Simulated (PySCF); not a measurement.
Electron correlation in Li (lithium, neutral)

[He] 2p1, 2P determinant (an excited configuration). Calculation: PySCF 2.14, in aug-cc-pCVTZ-DK with one added diffuse shell each of s, p, d, f type (8s7p5d3f, 75 functions); the spin-free X2C one-electron Hamiltonian (Gaussian nucleus). Frozen: nothing; 3 electrons correlated.

```tsv
level	correlation energy (mhartree)
CCSD	-41.27
(T)	-0.02
CCSD(T)	-41.29
```

Diagnostics: T1 = 0.0044, D1 = 0.0107, largest double amplitude 0.018.

Cost of the coupled-cluster step: about 11 core-seconds, for 3 correlated electrons.
